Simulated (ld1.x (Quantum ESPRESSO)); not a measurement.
Logarithmic derivatives: carbon, TM

carbon (C), norm-conserving Troullier–Martins (Kleinman–Bylander form), made with ld1.x (Quantum ESPRESSO) 7.5 (Wu–Cohen, scalar-relativistic). Core [He], reference 2s2 2p2. Waves: 2s (bound): rc 0.75 bohr; 2p (bound): rc 3.25 bohr. Local part: the p channel. Core correction: none.

The phase is arctan(r·u′/u) with u = r·R(r), unwrapped; energies in Ry, scanned from -3 to 5 Ry. A pole is an energy at which the radial function vanishes at the test radius. The pseudo phase is shifted by a multiple of π to meet the all-electron one at the reference energy, and phase errors are pseudo minus all-electron; the curves can meet again beyond the range given. Levels narrower than the energy grid can be missing from the lists of poles.

For each channel, where are the poles, and over which energies does the pseudopotential scatter like the atom?

```
channel  radius (bohr)  reference energy (Ry)  poles, all-electron  poles, pseudo  unbroken range about the reference energy with phases within 0.05 rad  phase error 1 Ry above the reference energy (rad)
      s           3.54                  -1.00          -0.94, 1.98    -0.94, 1.96                                                             below -0.1                                             +0.060
      p           3.54                  -0.39          -0.28, 2.17    -0.27, 2.85                                                              below 0.1                                             +0.305
```

Phases in the s channel:

```json
{"E (Ry)": "-3.00", "all-electron": "1.399", "pseudo": "1.401"}
{"E (Ry)": "-2.76", "all-electron": "1.391", "pseudo": "1.392"}
{"E (Ry)": "-2.52", "all-electron": "1.381", "pseudo": "1.383"}
{"E (Ry)": "-2.28", "all-electron": "1.369", "pseudo": "1.371"}
{"E (Ry)": "-2.04", "all-electron": "1.354", "pseudo": "1.356"}
{"E (Ry)": "-1.80", "all-electron": "1.333", "pseudo": "1.337"}
{"E (Ry)": "-1.56", "all-electron": "1.302", "pseudo": "1.306"}
{"E (Ry)": "-1.32", "all-electron": "1.236", "pseudo": "1.243"}
{"E (Ry)": "-1.08", "all-electron": "0.575", "pseudo": "0.599"}
{"E (Ry)": "-0.84", "all-electron": "-1.715", "pseudo": "-1.709"}
{"E (Ry)": "-0.60", "all-electron": "-1.825", "pseudo": "-1.812"}
{"E (Ry)": "-0.36", "all-electron": "-1.903", "pseudo": "-1.881"}
{"E (Ry)": "-0.12", "all-electron": "-2.006", "pseudo": "-1.964"}
{"E (Ry)": "0.12", "all-electron": "-2.187", "pseudo": "-2.096"}
{"E (Ry)": "0.36", "all-electron": "-2.609", "pseudo": "-2.365"}
{"E (Ry)": "0.60", "all-electron": "-3.513", "pseudo": "-3.024"}
{"E (Ry)": "0.84", "all-electron": "-4.165", "pseudo": "-3.907"}
{"E (Ry)": "1.08", "all-electron": "-4.425", "pseudo": "-4.322"}
{"E (Ry)": "1.32", "all-electron": "-4.552", "pseudo": "-4.504"}
{"E (Ry)": "1.56", "all-electron": "-4.628", "pseudo": "-4.606"}
{"E (Ry)": "1.80", "all-electron": "-4.681", "pseudo": "-4.675"}
{"E (Ry)": "2.04", "all-electron": "-4.723", "pseudo": "-4.731"}
{"E (Ry)": "2.28", "all-electron": "-4.759", "pseudo": "-4.785"}
{"E (Ry)": "2.52", "all-electron": "-4.795", "pseudo": "-4.848"}
{"E (Ry)": "2.76", "all-electron": "-4.834", "pseudo": "-4.941"}
{"E (Ry)": "3.00", "all-electron": "-4.881", "pseudo": "-5.134"}
{"E (Ry)": "3.24", "all-electron": "-4.947", "pseudo": "-5.833"}
{"E (Ry)": "3.48", "all-electron": "-5.055", "pseudo": "-7.168"}
{"E (Ry)": "3.72", "all-electron": "-5.279", "pseudo": "-7.540"}
{"E (Ry)": "3.96", "all-electron": "-5.920", "pseudo": "-7.669"}
{"E (Ry)": "4.20", "all-electron": "-6.979", "pseudo": "-7.735"}
{"E (Ry)": "4.44", "all-electron": "-7.416", "pseudo": "-7.778"}
{"E (Ry)": "4.68", "all-electron": "-7.583", "pseudo": "-7.809"}
{"E (Ry)": "4.92", "all-electron": "-7.668", "pseudo": "-7.834"}
```

Cost: the calculation behind this took 0.76 s of wall time on one thread (processor not recorded).
